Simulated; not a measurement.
All-electron atom: Am XXXIV in [Kr] 4d10 4f14 5s2 (the NIST ground configuration).

All-electron calculation, scalar-relativistic Kohn-Sham, PBEsol, spin-polarised, spherical densities, finite nucleus; Fermi nuclear charge, rms radius 5.9048 fm. Program: a radial shooting solver on a logarithmic mesh with Libxc functionals.

Energy parts (eV):
| part | energy |
|---|---|
| total | -812399.61 |
| kinetic | 969548.12 |
| electron-nucleus | -2004559.97 |
| Hartree | 234953.28 |
| exchange-correlation | -12341.05 |

Orbitals (lengths in bohr, moments of r in powers of bohr; r(max) is where P^2 peaks; r(90%) holds 90 % of the orbital's charge):
orbital  occ.  eigenvalue (eV)      <r>  r(90%)    r(max)  <1/r>
1s          2        -126389.9  0.01302  0.0242  0.007666  129.9
2s          2        -24748.20  0.05459  0.0854   0.04596  30.67
2p          6        -20522.91  0.05130  0.0840   0.03961  25.18
3s          2        -7042.240   0.1407   0.207    0.1302  11.29
3p          6        -5876.425   0.1456   0.218    0.1337  9.758
3d         10        -4914.435   0.1325   0.205    0.1093  9.022
4s          2        -2524.458   0.3015   0.430    0.2883  4.983
4p          6        -2139.113   0.3245   0.467    0.3089  4.367
4d         10        -1769.862   0.3333   0.490    0.3104  3.969
4f         14        -1388.283   0.3207   0.489    0.2654  3.659
5s          2        -1219.657   0.5748   0.800    0.5690  2.500

The highest occupied level is 5s at -1219.7 eV. The density falls to 0.001 e/bohr^3 at r = 1.24 bohr. The electron density at the nucleus is 8.744e+06 e/bohr^3 (large components only).

The run behind this took 0.21 s of wall time on one thread (processor not recorded).
